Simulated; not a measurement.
Consider the ligand exchange at a Zn–O bond: `[ZnH][O][GeH3]` + CH₃SH → `C[S][ZnH]` + `[OH][GeH3]`.

Isolated molecules relaxed with PBE0-D4/def2-TZVP; ΔE leaves out vibrations. CCSD(T)/CBS is the MP2 limit (def2-TZVPP, def2-QZVPP) plus CCSD(T) − MP2 in def2-TZVPP, frozen cores. This one scheme is used for every species. DFT in def2-TZVPP. For Ge outer-core shells are correlated without core-valence functions, which leaves a few kJ/mol of doubt a bond. Scalar relativity is left out up to krypton.

```tsv
level	ΔE (kJ/mol)
r2SCAN0-D4	-26.0
ωB97M-V	-23.5
```

(1) What does CCSD(T)/CBS give? (Estimate.)

Largest T1 diagnostic among the species: 0.016.

Answers

(1) Computed: -20.6 kJ/mol. The listed levels differ from it by -5.4, -2.9 kJ/mol.

Leaving LDA and LC-ωPBE aside and taking each functional with its dispersion term where it has one, the values, not all of them listed here, spread over 13.7 kJ/mol, from HSE06-D4 to CAM-B3LYP-D4. From r2SCAN to r2SCAN0 (25 % exact exchange), in def2-TZVPP and without D4, ΔE moves by −3.1 kJ/mol.

Wall times of runs on species here (6 to 7 atoms): LC-wPBE/def2-TZVPP single point (4 runs), 0.4 to 2.1 s each; PBE0-D4/def2-TZVP vibrational analysis (4 runs), 7.5 to 86 s each. They ran on 2 to 4 threads of various Arm Neoverse and Intel Xeon processors. The hosts were shared with other jobs. The program was a development build.
